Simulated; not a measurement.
Ideal-gas functions of `[Cl][Al]1[CH]=[CH]1` at 298.15 K and 1 bar, from a frequency run at PBE0-D4/def2-TZVP.

Molar mass 88.47 g/mol, point group C2v (symmetry number 2), electronic degeneracy 1, moments of inertia 15.005, 227.063, 242.068 u Å². Harmonic wavenumbers (cm⁻¹, unscaled): 165, 168, 440, 667, 708, 859, 964, 1045, 1191, 1417, 3129, 3148.

Use S(trans) = R[1.5 ln M + 2.5 ln T − 1.1517]; rotational temperatures θ = 24.2544 K / I; S(rot) = R[ln(√π/σ · √(T³/θAθBθC)) + 1.5]; for each mode x = 1.438777 ν̃/T, S = R[x/(eˣ − 1) − ln(1 − e⁻ˣ)] and H = RT x/(eˣ − 1); 1 cm⁻¹ = 0.0119627 kJ/mol; R = 8.31446 J/(mol·K).

By hand: the entropy, in J/(mol·K).

Translation 164.8. Rotation: θ = 1.6164, 0.1068, 0.1002 K, giving 99.4. Vibration, mode by mode: 10.43, 10.28, 3.46, 1.45, 1.24, 0.69, 0.45, 0.33, 0.18, 0.07, 0.00, 0.00, in all 28.6. Electronic 0.0. Sum 292.8 J/(mol·K).

By hand: H − E and G − E in kJ/mol, counted from the electronic energy.

Zero-point energy ½ × 13901 × 0.0119627 = 83.1; thermal vibration 5.0; translation, rotation and pV give 4 RT = 9.9. H − E = 98.0 kJ/mol, and G − E = 98.0 − 298.15 × 292.8/1000 = 10.7 kJ/mol.

Vibration gives 10 % of the entropy.

Wall-clock times of runs on this molecule (6 atoms): PBE0-D4/def2-TZVP relaxation, 18 s; PBE0-D4/def2-TZVP vibrational analysis, 74 s. They ran on 2 threads of Arm Neoverse V1. The hosts were shared, and the program was a development build.
